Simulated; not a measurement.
Values are calculated unless marked as measured or tabulated.
Q: Numerical settings for the dubnium ion Db3+, [Rn] 5f14 6d2. Level of theory: scalar-relativistic Kohn-Sham, PBE, spin-polarised, spherical densities, point nucleus; open shells are filled with parallel spins first (spin-orbit coupling, left out, can overturn this in heavy ions) (a radial shooting solver on a logarithmic mesh with Libxc functionals). The defaults (mesh step 0.008 in ln r, mesh end at 40 bohr or more with all orbitals vanishing there, Anderson mixing 0.5 over 9 steps, residual threshold near 1e-9 with the energy settled to 1e-9 hartree or 1e-11 of itself, here a cap of 84 iterations) give E = -39517.879 hartree and 6d at -28.001 eV in 16 iterations. Run on one thread of a shared host, so times are rough (Arm Neoverse V1): 0.44 s of CPU time, 0.44 s wall, 16 iterations on 2546 mesh points. One setting is changed at a time: mesh step in ln r 0.02; mesh step in ln r 0.003; mesh step in ln r 0.012; mesh end (bohr) 2; mesh end (bohr) 5; residual threshold 1e-05; residual threshold 1e-16; mixing 1; linear mixing, mixing 0.2; linear mixing, mixing 0.8; mixing history 2; iteration cap 2. Which runs fail to converge, and which converge to a wrong energy?

A: Not converged within the cap: residual threshold 1e-16; linear mixing, mixing 0.2; linear mixing, mixing 0.8; iteration cap 2. Settled on a wrong energy, with an occupied level pushed above zero by the early mesh end: mesh end (bohr) 2 (+9.26 hartree). Apart from these: settings that end as converged yet miss the energy by more than 1 mhartree: mesh end (bohr) 5 (+0.0101 hartree).
